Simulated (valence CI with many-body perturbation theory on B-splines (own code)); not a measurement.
# Fm XX: key properties

Level of theory: configuration interaction combined with many-body perturbation theory (CI+MBPT): three valence electrons over a frozen Dirac-Fock core [Xe] 4f14 5d10, radial functions for each j: 7 s, 7 p, 7 d, 7 f, 4 g, 2 h, with the one-electron correlation potential Σ1 (screened to all orders), the two-electron term Σ2, the three-electron term Σ3, Breit, model QED; selected single and double excitations, second order for the rest, scaled by the run's own slope (own B-spline code, finite nucleus).

No measured levels were compared; by estimate terms of the open shell hold to a few per cent of their energy, and close levels can change places; configurations with another count of f electrons can be misplaced by thousands of cm⁻¹. Excitations out of the core, of the other parity, are not computed and may begin above about 115 eV (a cautious bound); beyond it only levels of the ground parity were kept, without lifetimes.

Levels are named by their leading jj configuration (3d3/2^4 stands for four electrons in 3d with j = 3/2), which in mixed levels can hold well under half, so a name can repeat and another be missing.

Rates and lifetimes use the calculated energies. Strong lines usually hold to 10 to 20 %, long lifetimes can be off by a factor of two.

(1) What is the ground level?

(2) How well does LS coupling describe the low levels?

(3) Among levels below 925110 cm⁻¹, which E1 lines absorb most strongly from the ground level?

(4) Name the longest-lived excited levels whose lifetime is computed, and their main decay.

(5) What is the ionisation energy?

(6) Where does the other parity begin?

## Answers

(1) (5f5/2 6s^2) J=5/2, composition 99 % 5f6s² ²F°, g = 0.855.

(2) Among the lowest 20 levels the leading LS term, summed over configurations, holds 69 % on average. For single configurations the figures are 69 % in LS and 89 % in jj coupling. Terms mix most in the J = 9/2 level at 185660 cm⁻¹, where the leading one holds 30 %.

(3) to (5f5/2 6s 6p3/2) J=7/2 at 18.31 nm, f = 0.717; to (5f5/2 6s 6p3/2) J=5/2 at 18.79 nm, f = 0.333; to (5f7/2 6s 6p3/2) J=5/2 at 18.30 nm, f = 0.221.

(4) (5f5/2 5f7/2 6s) J=11/2 at 209770 cm⁻¹ lives 16.4 ms, mostly by M1 to (5f5/2 5f7/2 6s) J=9/2; (5f5/2 5f7/2 6s) J=13/2 at 197120 cm⁻¹ lives 11.1 ms, mostly by M1 to (5f5/2 5f7/2 6s) J=11/2; (5f5/2 5f7/2^2) J=17/2 at 416310 cm⁻¹ lives 6.05 ms, mostly by M1 to (5f5/2^2 5f7/2) J=15/2.

(5) 391.16 eV; NIST lists 402 ± 20 eV (theoretical).

(6) At (5f5/2^2 6s) J=7/2, 155840 cm⁻¹.

Time and hardware: the calculation behind this needed 1.9 min on one thread of Intel Xeon at 2.3 GHz. The host was shared, so the time is rough.
